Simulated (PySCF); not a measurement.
Isomers of C8H11P.

All values: PBE0/pcSseg-1 (PySCF) at GFN2-xTB geometries, gas phase, one conformer each.

Problem. Rank by HOMO energy, highest first.
A. `[CH3:1][CH:2]([CH3:3])[c:4]1[cH:5][cH:6][cH:7][p:8][cH:9]1` with C1–C2–C4–C5 118°
B. `[CH3:1][P:2]([CH3:3])[c:4]1[cH:5][cH:6][cH:7][cH:8][cH:9]1` with C1–P2–C4–C5 -63° (dimethylphenylphosphine)
C. `[CH3:1][CH2:2][c:3]1[cH:4][cH:5][c:6]([CH3:7])[cH:8][p:9]1` with C1–C2–C3–C4 -84°
D. `[CH3:1][CH:2]([CH3:3])[c:4]1[cH:5][cH:6][cH:7][cH:8][p:9]1` with C1–C2–C4–C5 -120°
E. `[CH3:1][PH:2][c:3]1[cH:4][cH:5][c:6]([CH3:7])[cH:8][cH:9]1` with C1–P2–C3–C4 104°
F. `[CH2:1]=[CH:2][c:3]1[cH:4][pH:5][c:6]([CH3:7])[c:8]1[CH3:9]` with C1–C2–C3–C4 -21°

Solution. F (-6.11 eV), B (-6.31 eV), E (-6.46 eV), C (-6.77 eV), D (-6.92 eV), A (-7.05 eV).

Problem. Rank by HOMO–LUMO gap, highest first.
A. `[CH2:1]=[CH:2][p:3]1[c:4]([CH3:5])[cH:6][cH:7][c:8]1[CH3:9]` with C1–C2–P3–C4 135°
B. `[CH2:1]=[CH:2][c:3]1[pH:4][cH:5][cH:6][c:7]1[CH2:8][CH3:9]` with C1–C2–C3–P4 -6°, C6–C7–C8–C9 99°
C. `[CH3:1][P:2]([CH3:3])[c:4]1[cH:5][cH:6][cH:7][cH:8][cH:9]1` with C1–P2–C4–C5 -63°
D. `[CH3:1][CH:2]([CH3:3])[c:4]1[cH:5][cH:6][p:7][cH:8][cH:9]1` with C1–C2–C4–C5 -62°
E. `[CH3:1][PH:2][c:3]1[cH:4][cH:5][cH:6][c:7]([CH3:8])[cH:9]1` with C1–P2–C3–C4 -103°
F. `[CH3:1][CH:2]([CH3:3])[c:4]1[cH:5][cH:6][cH:7][p:8][cH:9]1` with C1–C2–C4–C5 118°

Solution. E (6.15 eV), C (5.95 eV), F (5.68 eV), D (5.55 eV), A (5.23 eV), B (4.54 eV).

Problem. Rank by the highest IAO charge on any atom, lowest value first.
A. `[CH3:1][CH:2]([CH3:3])[c:4]1[cH:5][cH:6][p:7][cH:8][cH:9]1` with C1–C2–C4–C5 -62°
B. `[CH3:1][P:2]([CH3:3])[c:4]1[cH:5][cH:6][cH:7][cH:8][cH:9]1` with C1–P2–C4–C5 -63° (dimethylphenylphosphine)
C. `[CH2:1]=[CH:2][c:3]1[cH:4][pH:5][c:6]([CH3:7])[c:8]1[CH3:9]` with C1–C2–C3–C4 -21°
D. `[CH3:1][CH:2]([CH3:3])[c:4]1[cH:5][cH:6][cH:7][p:8][cH:9]1` with C1–C2–C4–C5 118°
E. `[CH3:1][CH2:2][c:3]1[cH:4][cH:5][c:6]([CH3:7])[cH:8][p:9]1` with C1–C2–C3–C4 -84°
F. `[CH2:1]=[CH:2][P:3]1[CH:4]=[CH:5][CH:6]([CH3:7])[CH:8]=[CH:9]1` with C1–C2–P3–C4 -179°, C2–P3–C4–C5 -134°, C4–C5–C6–C7 -82°, C5–C6–C8–C9 -39°, C2–P3–C9–C8 134°

Solution. E (+0.337 e), A (+0.354 e), D (+0.371 e), C (+0.400 e), B (+0.516 e), F (+0.541 e).

All values together:

```tsv
SMILES	μ (D)	HOMO (eV)	LUMO (eV)	lowest IAO charge (e)	highest IAO charge (e)	lowest Hirshfeld charge (e)	highest Hirshfeld charge (e)
C=Cp1c(C)ccc1C	0.97	-6.15	-0.91	-0.422 (C)	+0.509 (P)	-0.123 (C)	+0.154 (P)
C=Cc1c[pH]c(C)c1C	1.27	-6.11	-1.32	-0.430 (C)	+0.400 (P)	-0.122 (C)	+0.116 (P)
CPc1ccc(C)cc1	1.58	-6.46	-0.35	-0.600 (C)	+0.361 (P)	-0.166 (C)	+0.110 (P)
CPc1cccc(C)c1	1.39	-6.56	-0.41	-0.600 (C)	+0.361 (P)	-0.165 (C)	+0.111 (P)
C=CP1C=CC(C)C=C1	1.11	-6.29	-0.32	-0.406 (C)	+0.541 (P)	-0.118 (C)	+0.163 (P)
CC(C)c1ccccp1	1.46	-6.92	-1.42	-0.415 (C)	+0.331 (P)	-0.122 (C)	+0.098 (P)
C=Cc1[pH]ccc1CC	1.23	-6.06	-1.52	-0.410 (C)	+0.392 (P)	-0.116 (C)	+0.131 (P)
CP(C)c1ccccc1	1.26	-6.31	-0.37	-0.611 (C)	+0.516 (P)	-0.166 (C)	+0.150 (P)
CC(C)c1ccpcc1	2.29	-6.88	-1.33	-0.414 (C)	+0.354 (P)	-0.117 (C)	+0.073 (P)
CCc1pcccc1C	1.89	-6.86	-1.22	-0.423 (C)	+0.330 (P)	-0.124 (C)	+0.087 (P)
CCc1ccc(C)cp1	1.81	-6.77	-1.34	-0.425 (C)	+0.337 (P)	-0.118 (C)	+0.076 (P)
CC(C)c1cccpc1	2.01	-7.05	-1.37	-0.413 (C)	+0.371 (P)	-0.118 (C)	+0.081 (P)
```

Conformers: `[CH2:1]=[CH:2][p:3]1[c:4]([CH3:5])[cH:6][cH:7][c:8]1[CH3:9]` with C1–C2–P3–C4 135°; `[CH2:1]=[CH:2][c:3]1[cH:4][pH:5][c:6]([CH3:7])[c:8]1[CH3:9]` with C1–C2–C3–C4 -21°; `[CH3:1][PH:2][c:3]1[cH:4][cH:5][c:6]([CH3:7])[cH:8][cH:9]1` with C1–P2–C3–C4 104°; `[CH3:1][PH:2][c:3]1[cH:4][cH:5][cH:6][c:7]([CH3:8])[cH:9]1` with C1–P2–C3–C4 -103°; `[CH2:1]=[CH:2][P:3]1[CH:4]=[CH:5][CH:6]([CH3:7])[CH:8]=[CH:9]1` with C1–C2–P3–C4 -179°, C2–P3–C4–C5 -134°, C4–C5–C6–C7 -82°, C5–C6–C8–C9 -39°, C2–P3–C9–C8 134°; `[CH3:1][CH:2]([CH3:3])[c:4]1[cH:5][cH:6][cH:7][cH:8][p:9]1` with C1–C2–C4–C5 -120°; `[CH2:1]=[CH:2][c:3]1[pH:4][cH:5][cH:6][c:7]1[CH2:8][CH3:9]` with C1–C2–C3–P4 -6°, C6–C7–C8–C9 99°; `[CH3:1][P:2]([CH3:3])[c:4]1[cH:5][cH:6][cH:7][cH:8][cH:9]1` with C1–P2–C4–C5 -63°; `[CH3:1][CH:2]([CH3:3])[c:4]1[cH:5][cH:6][p:7][cH:8][cH:9]1` with C1–C2–C4–C5 -62°; `[CH3:1][CH2:2][c:3]1[p:4][cH:5][cH:6][cH:7][c:8]1[CH3:9]` with C1–C2–C3–P4 -2°; `[CH3:1][CH2:2][c:3]1[cH:4][cH:5][c:6]([CH3:7])[cH:8][p:9]1` with C1–C2–C3–C4 -84°; `[CH3:1][CH:2]([CH3:3])[c:4]1[cH:5][cH:6][cH:7][p:8][cH:9]1` with C1–C2–C4–C5 118°.

Timing: 12 timed runs behind this (PBE0/pcSseg-1 NMR shielding; inputs of 20 atoms) took 35 s to 1.9 min of wall time each (median 47 s), on one thread of various Arm Neoverse and Intel Xeon processors (where recorded). Some hosts were shared, so the times are rough.
